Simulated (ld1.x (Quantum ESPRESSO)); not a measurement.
## Pseudopotential generation for Co (Z = 27): TM, BLYP, scalar-relativistic.

```
Element                 : Co (Z = 27)
Generator               : ld1.x (Quantum ESPRESSO) 7.5
Type                    : norm-conserving Troullier–Martins (Kleinman–Bylander form)
Functional              : BLYP
Relativity              : scalar-relativistic
Frozen core             : [Ne]
Valence charge          : 17
Reference configuration : 3s2 3p6 3d7 4s1 4p0 (charge +1)
Partial waves           : 3s (bound): rc 0.85 bohr; 3p (bound): rc 1.30 bohr; 3d (bound): rc 0.75 bohr; 4f channel at 0.4 Ry: rc 1.35 bohr
Local potential         : the f channel
Core correction         : a·sin(br)/r model core, default radius (core density twice the valence density)
```

Occupied shells without a wave of their own: 4s. They enter only through the test configuration that unscreens the potential, and ld1.x also counts them in the model core charge.

All-electron outer shells of the reference configuration (BLYP, scalar-relativistic, ld1.x):

```
shell  level (eV)  outermost node (bohr)  outermost maximum (bohr)
   2p     -779.02                      –                      0.17
   3s     -111.00                   0.31                      0.66
   3p      -74.33                   0.28                      0.68
   3d      -16.92                      –                      0.66
   4s      -12.86                   0.96                      2.21
   4p       -7.55                   1.04                      2.76
```

(1) Estimate the cutoffs (Ry, on a coarse ladder) from which the occupation-weighted sum of valence levels, in a spherical-Bessel basis at the reference potential, stays within 10 and 1 mRy of its value at 400 Ry.

(2) Does the potential have ghost states?

(3) Which valence shell sets the plane-wave cutoff?

(4) Tests: 3s2 3p6 3d7 4s2 4p0; 3s2 3p6 3d7 4s0 4p0; 3s2 3p6 3d6 4s0 4p0; 3s2 3p6 3d7 4s1.5 4p0; 3s2 3p6 3d7 4s1 4p1; 3s2 3p6 3d5 4s0 4p0; 3s2 3p6 3d7 4s0 4p1. Which has the largest error in its energy relative to the reference configuration, and how large is it?

Answers

(1) 300 Ry and over 300 Ry.

(2) No extra level below or beside the all-electron valence levels (s, p, d, f tested).

(3) 3d: its level needs over 300 Ry to come within 1 mRy, against 300 Ry for 3s.

(4) 3s2 3p6 3d5 4s0 4p0, with -940 meV (all-electron minus pseudo) on +108.17 eV.

ld1.x takes every shell without a wave as core, so the model core holds the 4s electrons as well and exchange and correlation see them twice. This cancels in the reference configuration, but the file is broken for other ones, and its errors say nothing about a proper core correction.

Run time: the calculation behind this took 2.8 s on one thread (processor not recorded).
